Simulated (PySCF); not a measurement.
Telling isomers of C$_{6}$H$_{8}$F$_{4}$ apart by NMR

Computational details: shieldings: GIAO PBE0/pcSseg-1, structure optimised with PBE0-D3(BJ)/def2-SVP, in PySCF 2.14.0 with density-fitted response routines (in vacuum, non-relativistic Hamiltonian, equivalent nuclei averaged, one computed conformer).

Referencing at the same level of theory: TMS for ¹H (σ = 31.27 ppm) and ¹³C (σ = 184.41 ppm). Splittings of carbon signals by F and P are missing where no couplings were computed. Where no couplings were computed, multiplicities follow the n + 1 count of equivalent neighbours, and m marks all less simple cases (inequivalent or close neighbours, rings, F or P nearby). Shifts are as computed. Against solution values, carbons near 30 ppm lie about +2 ppm off and those near 130 ppm about +5 ppm. Of 1211 compounds with measured shifts, 218 miss one by over three times the rms of a fit or turn the order of signals round; such compounds aren't used in these exercises.

(1) Tabulate the signals of `C[C@]1(F)C[C@H](C(F)(F)F)C1`, `FC/C=C\CCC(F)(F)F` and their relative energies.

(2) What is the quickest way to tell C[C@]1(F)C[C@H](C(F)(F)F)C1 from FC/C=C\CCC(F)(F)F?

## Answers

(1) 
```json
{"SMILES": "C[C@]1(F)C[C@H](C(F)(F)F)C1", "carbon types": "2×C 1×CH 2×CH2 1×CH3", "δC": "133.7, 91.0, 36.1, 28.8, 25.3", "δH": "2.54 (m, 2H), 2.43 (m, 1H), 2.16 (m, 2H), 1.46 (m, 3H)", "E rel. (kcal/mol)": "0.0"}
{"SMILES": "FC/C=C\\CCC(F)(F)F", "carbon types": "1×C 2×CH 3×CH2", "δC": "141.4, 134.4, 131.6, 80.0, 34.9, 24.3", "δH": "6.17 (m, 1H), 5.62 (m, 1H), 5.12 (m, 2H), 2.24 (m, 2H), 1.87 (m, 2H)", "E rel. (kcal/mol)": "10.7"}
```

Energies are electronic energies at PBE0/pcSseg-1 on these geometries, without zero-point or thermal terms, each for the one conformer computed, which needn't be the lowest.

(2) Count the carbon signals: 5 against 6. The first has an sp3 CH in a ring at 28.8 ppm, the second an alkene CH at 141.4 ppm. Their most deshielded carbons lie at 133.7 and 141.4 ppm. In the proton spectra the most deshielded non-exchanging signals are 2.54 (m, 2H) and 6.17 (m, 1H).

Run times: two timed runs behind this (PBE0/pcSseg-1 NMR shielding; inputs of 18 atoms) took 65 s of wall time each, on one thread of Arm Neoverse N1. The hosts were shared with other jobs, which can slow a run.
